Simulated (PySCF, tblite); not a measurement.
Isomers of C6H10N (doublet state), one GFN2-xTB conformer each. Single-point energies are computed at B3LYP/pcH-1 (PySCF, gas phase, no added dispersion term), electronic only. GFN2-xTB treats the open shell by occupation alone, and not every SCF solution was tested for stability.

```csv
SMILES,GFN2-xTB relative energy (kcal/mol)
CC#C[C@@H](C)C[NH],2.1
C#C[C@@H](CC)[N]C,0.0
C[C@H](N)[CH]C1C=C1,22.5
```

Conformers: `[CH3:1][C:2]#[C:3][C@@H:4]([CH3:5])[CH2:6][NH:7]` (doublet state) with C3–C4–C6–N7 55°, C4–C6–N7–H -32°; `[CH:1]#[C:2][C@@H:3]([CH2:4][CH3:5])[N:6][CH3:7]` (doublet state) with C2–C3–C4–C5 62°, C2–C3–N6–C7 3°; `[CH3:1][C@H:2]([NH2:3])[CH:4][CH:5]1[CH:6]=[CH:7]1` (doublet state) with C1–C2–N3–H -179° and 61°, C1–C2–C4–C5 -92°, C2–C4–C5–C6 146°.

Q: What does B3LYP/pcH-1 give for the same structures?

A: 
```json
{"SMILES": "CC#C[C@@H](C)C[NH]", "B3LYP/pcH-1 E (Eh)": "-289.31260", "B3LYP/pcH-1 (kcal/mol)": "0.0", "GFN2-xTB (kcal/mol)": "2.1", "point group": "C1"}
{"SMILES": "C#C[C@@H](CC)[N]C", "B3LYP/pcH-1 E (Eh)": "-289.30027", "B3LYP/pcH-1 (kcal/mol)": "7.7", "GFN2-xTB (kcal/mol)": "0.0", "point group": "C1"}
{"SMILES": "C[C@H](N)[CH]C1C=C1", "B3LYP/pcH-1 E (Eh)": "-289.28005", "B3LYP/pcH-1 (kcal/mol)": "20.4", "GFN2-xTB (kcal/mol)": "22.5", "point group": "C1"}
```

GFN2-xTB puts C#C[C@@H](CC)[N]C lowest instead; measured from each level's own lowest isomer, the values differ by up to 7.7 kcal/mol (C#C[C@@H](CC)[N]C: 0.0 against 7.7). As drawn, the highest has a three-membered ring, which the lowest lacks.

Q: What happens when harmonic zero-point energies from GFN2-xTB frequencies are added?

A: 
| SMILES | ZPE (kcal/mol) | electronic (kcal/mol) | with ZPE (kcal/mol) |
| --- | --- | --- | --- |
| CC#C[C@@H](C)C[NH] | 88.1 | 0.0 | 0.0 |
| C#C[C@@H](CC)[N]C | 88.1 | 7.7 | 7.8 |
| C[C@H](N)[CH]C1C=C1 | 88.2 | 20.4 | 20.5 |

The zero-point energies span 0.1 kcal/mol. The order is unchanged.

Q: As an exercise, what shares would exp(−E/RT) give at 2000 K from these electronic energies alone (no entropy, no degeneracies)?

A: RT = 3.974 kcal/mol: CC#C[C@@H](C)C[NH] 87.1 %, C#C[C@@H](CC)[N]C 12.4 %, C[C@H](N)[CH]C1C=C1 0.5 %.

Wall time of the runs with 17 atoms in the input: PySCF (3 runs), 64 s to 2.4 min each. They ran on one thread of various Arm Neoverse and Intel Xeon processors. The hosts were shared with other jobs, which can slow a run.
